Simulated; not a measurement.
Series AlH2X: PBE-D4/def2-SVP single points on relaxed structures, gas phase. Core potentials for I, no spin–orbit coupling. Binding counts from free atoms in the multiplicity of their measured ground term, without zero-point energy. The structures are stationary points that may keep the symmetry of their start.

(1) Estimate the order by LUMO (eV), lowest first.
A. AlH2(SiH3) (AlSiH5) (singlet)
B. AlH2(NCS) (CH2AlNS) (singlet)
C. AlH2I (singlet)
D. AlH2Cl (singlet)
E. AlH2Br (singlet)
F. AlH2F (singlet)
G. AlH2(OH) (AlOH3) (singlet)
H. AlH2(CN) (CH2AlN) (singlet)
I. AlH2(NH2) (AlNH4) (singlet)
J. AlH2(NCO) (CH2AlNO) (singlet)

(1) H (-3.28), A (-2.87), B (-2.70), C (-2.64), E (-2.46), J (-2.41), D (-2.31), F (-2.01), G (-1.56), I (-1.21).

In full:

```
            species  atoms    state             geometry  HOMO (eV)  LUMO (eV)  gap (eV)  binding per atom (eV)  point group (within 0.1 Å)
             AlH2Cl      4  singlet  r2SCAN-D4/def2-TZVP      -7.15      -2.31      4.83                   2.62                         C2v
             AlH2Br      4  singlet   B3LYP-D4/def2-TZVP      -6.90      -2.46      4.44                   2.48                         C2v
              AlH2I      4  singlet     PBE-D4/def2-TZVP      -6.47      -2.64      3.83                   2.31                         C2v
              AlH2F      4  singlet    PBE0-D4/def2-TZVP      -7.35      -2.01      5.34                   3.04                         C2v
  AlH2(CN) (CH2AlN)      5  singlet  r2SCAN-D4/def2-TZVP      -7.84      -3.28      4.57                   3.82                         C2v
   AlH2(OH) (AlOH3)      5  singlet  r2SCAN-D4/def2-TZVP      -6.88      -1.56      5.32                   3.11                          Cs
AlH2(NCO) (CH2AlNO)      6  singlet  r2SCAN-D4/def2-TZVP      -6.89      -2.41      4.48                   4.35                         C2v
 AlH2(CCH) (C2H3Al)      6  singlet     PBE-D4/def2-TZVP      -6.73      -2.62      4.11                   3.82                         C2v
  AlH2(NH2) (AlNH4)      6  singlet  r2SCAN-D4/def2-TZVP      -6.06      -1.21      4.85                   3.02                         C2v
AlH2(NCS) (CH2AlNS)      6  singlet  r2SCAN-D4/def2-TZVP      -6.17      -2.70      3.48                   3.93                         C2v
AlH2(SiH3) (AlSiH5)      7  singlet  r2SCAN-D4/def2-TZVP      -6.56      -2.87      3.70                   2.56                          Cs
     AlH2Me (CH5Al)      7  singlet     PBE-D4/def2-TZVP      -6.77      -2.04      4.72                   3.20                           –
AlH2(CF3) (CH2AlF3)      7  singlet      PBE-D4/def2-SVP      -7.05      -2.88      4.17                   3.62                           –
 AlH2(OMe) (CH5AlO)      8  singlet  r2SCAN-D4/def2-TZVP      -6.08      -1.47      4.62                   3.52                           –
```

The gap (eV) runs from 3.48 (AlH2(NCS)) to 5.34 (AlH2F).

Wall times, where recorded: PBE-D4/def2-SVP single point (14 runs, 4 to 8 atoms), 0.15 to 0.6 s each on 2 to 4 threads; PBE0-D4/def2-TZVP single point (14 runs, 4 to 8 atoms), 0.25 to 2.4 s each on 2 to 4 threads; PBE0-D4/def2-TZVP relaxation (4 atoms), 1.2 s on 4 threads; PBE-D4/def2-TZVP relaxation (3 runs, 4 to 7 atoms), 2.1 to 3 s each on 4 threads; B3LYP-D4/def2-TZVP relaxation (4 atoms), 3.2 s on 4 threads; r2SCAN-D4/def2-TZVP relaxation (8 runs, 4 to 8 atoms), 2.1 to 8 s each on 2 to 4 threads; PBE-D4/def2-SVP relaxation (7 atoms), 13 s on 4 threads. They ran on various AMD EPYC, Arm Neoverse and Intel Xeon processors. Launch command of the longest: `dft run in.yaml --threads 4 --pin off --events-out ev --progress --plain --max-ram 3916MiB`. The times give a sense of scale, and aren't a controlled comparison. The hosts were shared, so the times are rough. The program was a development build.
